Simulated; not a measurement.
**Strength of the S–B bond: B(SH)3 → B(SH)2 + HS**

Species: B(SH)3, singlet; B(SH)2, doublet; HS, doublet. 

Shapes, held fixed at every level: PBE0-D4/def2-TZVP. Flexible molecules stand in one conformer, not always the lowest. Programs: an electronic-structure code. The zero-point and thermal change to 298 K, harmonic and unscaled (PBE0-D4/def2-TZVP), is -11.7 kJ/mol.

```json
{"level": "HF/def2-TZVPP", "kind": "Hartree–Fock", "ΔH(298 K) (kJ/mol)": "+296.3", "less CCSD(T)/CBS estimate": "-130.0", "core time (sum over the molecules)": "–"}
{"level": "B3LYP-D4/def2-TZVPP", "kind": "global hybrid", "ΔH(298 K) (kJ/mol)": "+404.3", "less CCSD(T)/CBS estimate": "-22.0", "core time (sum over the molecules)": "18 s"}
{"level": "BHLYP-D4/def2-TZVPP", "kind": "global hybrid", "ΔH(298 K) (kJ/mol)": "+399.3", "less CCSD(T)/CBS estimate": "-27.0", "core time (sum over the molecules)": "13 s"}
{"level": "r2SCAN0-D4/def2-TZVPP", "kind": "global hybrid", "ΔH(298 K) (kJ/mol)": "+399.1", "less CCSD(T)/CBS estimate": "-27.2", "core time (sum over the molecules)": "23 s"}
{"level": "wB97X-V/def2-TZVPP", "kind": "range-separated hybrid", "ΔH(298 K) (kJ/mol)": "+425.8", "less CCSD(T)/CBS estimate": "-0.5", "core time (sum over the molecules)": "31 s"}
{"level": "CCSD(T)/def2-TZVPP", "kind": "coupled cluster or CI", "ΔH(298 K) (kJ/mol)": "+412.9", "less CCSD(T)/CBS estimate": "-13.4", "core time (sum over the molecules)": "3.3 min"}
{"level": "CCSD(T)/CBS estimate", "kind": "coupled cluster or CI", "ΔH(298 K) (kJ/mol)": "+426.3", "less CCSD(T)/CBS estimate": "0.0", "core time (sum over the molecules)": "6.5 min"}
```

The highest level, CCSD(T)/CBS estimate, gives ΔH(298 K) = +426.3 kJ/mol; the levels span +296.3 to +426.3. The column of differences is taken from that level and isn't an error. Hartree–Fock misses the correlation of the pair that is broken and comes out low. No measured value is set beside it here. Open shells run unrestricted unless RO is named. The CBS estimate extrapolates MP2 from def2-TZVPP and def2-QZVPP and adds CCSD(T) − MP2 in the triple-zeta set, cores frozen. Core time is wall time times threads, on shared x86 and Arm servers, and rough.

Run times: 18 of the runs behind this (inputs of 2 to 7 atoms) took 0.61 s to 1.7 min of wall time each (median 3.8 s), on 2 threads of AMD EPYC 7R13 (where recorded), plus one NVIDIA H100 GPU for one of the runs. For example: BHLYP-D4/def2-TZVPP single point (3 runs), 0.61 to 3.7 s each on 2 threads; r2SCAN0-D4/def2-TZVPP single point (3 runs), 1 to 7 s each on 2 threads; wB97X-V/def2-TZVPP single point (3 runs), 1.3 to 9.5 s each on 2 threads; CCSD(T)/def2-TZVPP single point (3 runs), 1.4 to 58 s each on 2 threads, plus one NVIDIA H100 GPU for one of the runs. This isn't a like-for-like benchmark. Some hosts and some GPUs were shared, so the times are rough. The program was a development build.
